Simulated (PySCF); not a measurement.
C₆H₁₅Ge (SMILES C[CH2][Ge]([CH2]C)[CH2]C), doublet, at a GFN2-xTB geometry. Base run: SCAN/STO-3G run with PySCF.

PySCF was given this input:
```python
from pyscf import gto, scf, dft

mol = gto.Mole()
mol.atom = '''
    C    -1.571459   -2.221506    0.509693
    C    -0.912453   -1.810034   -0.795728
    Ge    0.122840   -0.042444   -0.621536
    C    -1.271148    1.297737    0.077012
    C    -0.718209    2.680616    0.367710
    C     1.395907   -0.359182    0.965757
    C     2.631175    0.524193    0.980832
    H    -2.069716   -3.185497    0.397623
    H    -0.834420   -2.313214    1.305149
    H    -2.317845   -1.491108    0.814286
    H    -0.213671   -2.581788   -1.120115
    H    -1.663575   -1.702631   -1.578372
    H    -2.085596    1.361842   -0.644825
    H    -1.668873    0.855584    0.991955
    H     0.079036    2.627730    1.106465
    H    -1.496850    3.337133    0.757884
    H    -0.316090    3.132570   -0.537171
    H     0.802589   -0.189480    1.865808
    H     1.692590   -1.408299    0.948409
    H     2.356190    1.576945    0.989320
    H     3.241367    0.341919    0.098258
    H     3.241089    0.325560    1.862834
'''
mol.basis = 'sto-3g'
mol.charge = 0
mol.spin = 1
mol.verbose = 4
mol.build()

mf = dft.UKS(mol)
mf.xc = 'scan'
mf.kernel()
mf.analyze()
```

Variants of this job, named by their change:

```json
[
 {"change": "base", "ΔE vs base (mEh)": "0.000", "grid points": "252472", "electrons on the grid": "83.00010", "outcome": "converged"},
 {"change": "grids.atom_grid = (75, 302)", "ΔE vs base (mEh)": "36.407", "grid points": "320320", "electrons on the grid": "83.00006", "outcome": "converged"},
 {"change": "grids.level = 0", "ΔE vs base (mEh)": "98.800", "grid points": "18264", "electrons on the grid": "82.99819", "outcome": "converged"},
 {"change": "grids.radi_method = delley", "ΔE vs base (mEh)": "-13.543", "grid points": "272256", "electrons on the grid": "83.00010", "outcome": "converged"},
 {"change": "grids.atom_grid = (99, 590)", "ΔE vs base (mEh)": "-8.976", "grid points": "714832", "electrons on the grid": "83.00000", "outcome": "converged"},
 {"change": "grids.atom_grid = (150, 974)", "ΔE vs base (mEh)": "-", "grid points": "-", "electrons on the grid": "-", "outcome": "cut at the time limit"},
 {"change": "grids.prune = dft.gen_grid.sg1_prune", "ΔE vs base (mEh)": "-", "grid points": "-", "electrons on the grid": "-", "outcome": "input refused"},
 {"change": "grids.level = 2", "ΔE vs base (mEh)": "38.785", "grid points": "160872", "electrons on the grid": "83.00008", "outcome": "converged"},
 {"change": "grids.atom_grid = (50, 194)", "ΔE vs base (mEh)": "84.093", "grid points": "145280", "electrons on the grid": "82.99972", "outcome": "converged"},
 {"change": "grids.level = 1", "ΔE vs base (mEh)": "45.770", "grid points": "75576", "electrons on the grid": "82.99963", "outcome": "converged"},
 {"change": "grids.atom_grid = (30, 110)", "ΔE vs base (mEh)": "103.0", "grid points": "54216", "electrons on the grid": "83.00058", "outcome": "converged"}
]
```

Open shells are given as the SCF converged; they aren't shown to be the lowest states, and a large step between rows can be another state.

- grids.prune = dft.gen_grid.sg1_prune: ended with `IndexError: index 32 is out of bounds for axis 0 with size 19`
